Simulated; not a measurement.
Question: Valence configurations of Ra (all share [Rn]). Method: scalar-relativistic Kohn-Sham, r2SCAN, spin-unpolarised, spherical densities, finite nucleus; meta-GGA in the generalised Kohn-Sham scheme; Fermi nuclear charge, rms radius 5.7211 fm; computed with a radial shooting solver on a logarithmic mesh with Libxc functionals. Order these by energy: 6d1 7s1; 7s2; 7s1 7p1; 6d2; 5f1 6d1; 6d1.5 7s0.5; 5f0.5 6d1 7p0.5.

Answer: From the lowest, in eV above it: 7s2 0.000; 6d1 7s1 2.159; 7s1 7p1 2.379; 6d1.5 7s0.5 3.153; 6d2 4.115; 5f0.5 6d1 7p0.5 5.124; 5f1 6d1 6.129. NIST lists [Rn] 7s2 as the ground configuration; this level of theory agrees among the configurations tried. The energies are those of spherical spin-averaged densities, not of single terms. No valid solution was reached for [Rn] 5f0.5 7s1.5.

Timing: 8 timed runs behind this (1 unconverged or failed) lasted 0.19 to 2.2 s of wall time each (median 0.2 s), on one thread (processor not recorded).
